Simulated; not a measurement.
Polarisabilities and homonuclear dispersion coefficients (atomic units). All-electron calculation, scalar-relativistic Kohn-Sham, PBE, spin-polarised, spherical densities, finite nucleus; open shells are filled with parallel spins first (spin-orbit coupling, left out, can overturn this in heavy ions); Fermi nuclear charge, rms radius of each element as measured or else 0.836 A^(1/3) + 0.57 fm. Program: a radial shooting solver on a logarithmic mesh with Libxc functionals. Response by self-consistent Sternheimer equations with the Hartree and adiabatic LDA kernel, the relativistic mass of each level held fixed and spin-orbit coupling left out. For heavy and open-shell atoms this level of theory can miss by tens of per cent. "Uncoupled" leaves out the induced potential. Quadrupole and octupole values are given only where no p, d or f shell is open.

species      configuration  alpha1 (bohr^3)  alpha1, uncoupled  alpha2 (bohr^5)  alpha3 (bohr^7)       C6      C8  recommended alpha1
Po+               [Hg] 6p3            25.98              40.77                -                -        -       -                   -
S             [Ne] 3s2 3p4            21.26              31.75                -                -    145.7       -        19.4 +/- 0.1
Ir+      [Xe] 4f14 5d7 6s1            24.15              42.74                -                -    196.9       -                   -
C             [He] 2s2 2p2            13.55              17.89                -                -    54.54       -        11.3 +/- 0.4
Li+                   [He]           0.2084             0.2224           0.1376           0.2235  0.08666  0.3137                   -
N             [He] 2s2 2p3            8.279              10.20                -                -    28.18       -         7.4 +/- 0.2
Pd+               [Kr] 4d9            12.42              19.31                -                -    76.03       -                   -

Recommended values: Schwerdtfeger and Nagle, table of static dipole polarisabilities (2023 update), measured or computed.

Time and hardware: 7 timed runs behind this took 0.07 to 4 s of wall time each (median 0.42 s), on one thread (processor not recorded).
